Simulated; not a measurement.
`C[CH](C)[Al]([F])[F]` → `[F][AlH][F]` + `C=CC` at 500 K and 1 bar (β-hydride elimination).

Computed with an electronic-structure code on PBE0-D4/def2-TZVP structures; ΔE is electronic, products minus reactants. CBS: MP2 limit from def2 TZ/QZ plus the TZ coupled-cluster correction, frozen cores. This one scheme is used for every species. One conformer a species, not always the lowest.

```json
{"species": "`C[CH](C)[Al]([F])[F]`", "CCSD(T)/CBS energy (Eh)": "-560.14242", "H − E (kJ/mol)": "312.0", "S (J/(mol·K))": "459.2"}
{"species": "`[F][AlH][F]`", "CCSD(T)/CBS energy (Eh)": "-442.35155", "H − E (kJ/mol)": "55.5", "S (J/(mol·K))": "295.8"}
{"species": "`C=CC`", "CCSD(T)/CBS energy (Eh)": "-117.74610", "H − E (kJ/mol)": "238.4", "S (J/(mol·K))": "304.6"}
```

H − E and S are ideal-gas, rigid-rotor, harmonic terms from PBE0-D4/def2-TZVP, for one conformer and one mirror image of each species. 1 Eh = 2625.50 kJ/mol, R = 8.31446 J/(mol·K).

**Question.** By hand: ΔE, ΔH, ΔS and ΔG.

**Answer.** ΔE = (-442.35155) + (-117.74610) − (-560.14242) = 0.04477 Eh = 117.5 kJ/mol. Δ(H − E) = 55.5 + 238.4 − 312.0 = -18.1, so ΔH = 99.4 kJ/mol. ΔS = 295.8 + 304.6 − 459.2 = 141.2 J/(mol·K). ΔG = 99.4 − 500 × (141.2)/1000 = 28.8 kJ/mol.

**Question.** By hand: the equilibrium constant, and the temperature at which ΔG would vanish if ΔH and ΔS stayed fixed.

**Answer.** log₁₀ K = −ΔG/(RT ln 10) = -3.0. ΔG = 0 at ΔH/ΔS = 704 K.

The number of gas molecules changes by +1, which sets the sign of ΔS. A doubt of 5 kJ/mol in ΔE shifts log₁₀ K by 0.5 here. Other conformers and mirror images would add mixing entropy, several J/(mol·K) or more a flexible species. Modes under 60 cm⁻¹, often nearly free rotors, make the harmonic entropy too high. These are equilibria of isolated gas molecules and say nothing of rates. Largest T1 diagnostic: 0.013 (customary marks: 0.02 for closed shells, 0.045 for open ones).

Wall-clock times of runs on species here (4 to 13 atoms): PBE0-D4/def2-TZVP relaxation (3 runs), 9.5 s to 1.8 min each; PBE0-D4/def2-TZVP vibrational analysis (3 runs), 21 s to 4.3 min each. They ran on 2 to 4 threads of Arm Neoverse V2 (where recorded). Some hosts were shared, so the times are rough. The program was a development build.
